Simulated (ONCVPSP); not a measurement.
**Th ONCV: all-electron and pseudo phase curves**

* Element: thorium (Th)
* Generator: ONCVPSP 4.0.1
* Type: optimised norm-conserving Vanderbilt (ONCV)
* Functional: PBEsol
* Relativity: scalar-relativistic
* Frozen core: [Xe] 4f14 5d10
* Valence charge: 12
* Reference configuration: 6s2 6p6 6d2 7s1.75 7p0.25
* Partial waves: 6s+7s: rc 2.30 bohr, ncon 4, nbas 8, qcut 5.2 1/bohr, 2 projectors; 6p+7p: rc 3.40 bohr, ncon 3, nbas 7, qcut 3.6 1/bohr, 2 projectors; 6d: rc 4.00 bohr, ncon 4, nbas 9, qcut 3.1 1/bohr, 2 projectors, debl 3.5 Ha; f scattering state at 0.02 Ha: rc 3.70 bohr, ncon 3, nbas 6, qcut 3 1/bohr, 2 projectors, debl 2.3 Ha
* Local potential: polynomial inside 1.70 bohr (lpopt 1, dvloc0 -1 Ha)
* Core correction: Teter function, fcfact 5, rcfact 1.6

In the f channel the program set the typed energies aside and used -0.153, 2.147 Ha.

The phase is arctan(r·R′/R) of the radial function R(r), unwrapped; energies in Ha, scanned from -3 to 5 Ha. A pole is an energy at which the radial function vanishes at the test radius. The pseudo phase is shifted by a multiple of π to meet the all-electron one at the reference energy, and phase errors are pseudo minus all-electron; the curves can meet again beyond the range given. Levels narrower than the energy grid can be missing from the lists of poles.

Q: For each channel, where are the poles, and over which energies does the pseudopotential scatter like the atom?

A:

```json
{"channel": "s", "radius (bohr)": "2.34", "reference energy (Ha)": "-0.17", "poles, all-electron": "-1.39, 3.86", "poles, pseudo": "-1.39, 1.99, 3.90", "unbroken range about the reference energy with phases within 0.05 rad": "below 1.9", "phase error 1 Ha above the reference energy (rad)": "-0.008"}
{"channel": "p", "radius (bohr)": "3.45", "reference energy (Ha)": "-0.05", "poles, all-electron": "-0.82, 1.33, 4.52", "poles, pseudo": "-0.82, 1.28, 2.57", "unbroken range about the reference energy with phases within 0.05 rad": "below 1.7", "phase error 1 Ha above the reference energy (rad)": "-0.005"}
{"channel": "d", "radius (bohr)": "4.06", "reference energy (Ha)": "-0.12", "poles, all-electron": "0.02, 1.48, 3.80", "poles, pseudo": "0.07, 2.34, 3.66, 4.88", "unbroken range about the reference energy with phases within 0.05 rad": "-0.2 to 0.0", "phase error 1 Ha above the reference energy (rad)": "+2.595"}
{"channel": "f", "radius (bohr)": "3.75", "reference energy (Ha)": "-0.15", "poles, all-electron": "-0.13, 1.16, 3.21", "poles, pseudo": "-0.12, 2.06, 3.67", "unbroken range about the reference energy with phases within 0.05 rad": "-0.2 to -0.1", "phase error 1 Ha above the reference energy (rad)": "+2.720"}
```

Note: no bound ghost flagged but for a GHOST(-) flag that falls on a real empty level of the atom; GHOST(+) flagged for s at 54.1 eV, f at 57.1 eV, d at 65.8 eV.

Phases in the p channel:

```json
{"E (Ha)": "-2.98", "all-electron": "1.426", "pseudo": "1.426"}
{"E (Ha)": "-2.76", "all-electron": "1.419", "pseudo": "1.419"}
{"E (Ha)": "-2.54", "all-electron": "1.410", "pseudo": "1.410"}
{"E (Ha)": "-2.32", "all-electron": "1.399", "pseudo": "1.399"}
{"E (Ha)": "-2.10", "all-electron": "1.386", "pseudo": "1.386"}
{"E (Ha)": "-1.88", "all-electron": "1.369", "pseudo": "1.369"}
{"E (Ha)": "-1.66", "all-electron": "1.346", "pseudo": "1.346"}
{"E (Ha)": "-1.44", "all-electron": "1.310", "pseudo": "1.310"}
{"E (Ha)": "-1.22", "all-electron": "1.240", "pseudo": "1.240"}
{"E (Ha)": "-1.00", "all-electron": "0.856", "pseudo": "0.855"}
{"E (Ha)": "-0.78", "all-electron": "-1.645", "pseudo": "-1.646"}
{"E (Ha)": "-0.56", "all-electron": "-1.829", "pseudo": "-1.829"}
{"E (Ha)": "-0.34", "all-electron": "-1.975", "pseudo": "-1.975"}
{"E (Ha)": "-0.12", "all-electron": "-2.258", "pseudo": "-2.258"}
{"E (Ha)": "0.10", "all-electron": "-3.094", "pseudo": "-3.095"}
{"E (Ha)": "0.32", "all-electron": "-4.080", "pseudo": "-4.081"}
{"E (Ha)": "0.54", "all-electron": "-4.415", "pseudo": "-4.418"}
{"E (Ha)": "0.76", "all-electron": "-4.554", "pseudo": "-4.557"}
{"E (Ha)": "0.98", "all-electron": "-4.632", "pseudo": "-4.637"}
{"E (Ha)": "1.20", "all-electron": "-4.686", "pseudo": "-4.694"}
{"E (Ha)": "1.42", "all-electron": "-4.729", "pseudo": "-4.746"}
{"E (Ha)": "1.64", "all-electron": "-4.772", "pseudo": "-4.808"}
{"E (Ha)": "1.86", "all-electron": "-4.820", "pseudo": "-4.937"}
{"E (Ha)": "2.08", "all-electron": "-4.889", "pseudo": "-6.338"}
{"E (Ha)": "2.30", "all-electron": "-5.018", "pseudo": "-7.703"}
{"E (Ha)": "2.52", "all-electron": "-5.410", "pseudo": "-7.837"}
{"E (Ha)": "2.74", "all-electron": "-6.861", "pseudo": "-7.912"}
{"E (Ha)": "2.96", "all-electron": "-7.481", "pseudo": "-7.999"}
{"E (Ha)": "3.18", "all-electron": "-7.644", "pseudo": "-8.179"}
{"E (Ha)": "3.40", "all-electron": "-7.718", "pseudo": "-9.109"}
{"E (Ha)": "3.62", "all-electron": "-7.762", "pseudo": "-10.534"}
{"E (Ha)": "3.84", "all-electron": "-7.792", "pseudo": "-10.773"}
{"E (Ha)": "4.06", "all-electron": "-7.815", "pseudo": "-10.858"}
{"E (Ha)": "4.28", "all-electron": "-7.835", "pseudo": "-10.904"}
{"E (Ha)": "4.50", "all-electron": "-7.853", "pseudo": "-10.935"}
{"E (Ha)": "4.72", "all-electron": "-7.870", "pseudo": "-10.957"}
{"E (Ha)": "4.94", "all-electron": "-7.887", "pseudo": "-10.976"}
```

Run time: the ONCVPSP run behind this needed 7.4 s (wall time) on one thread (processor not recorded).
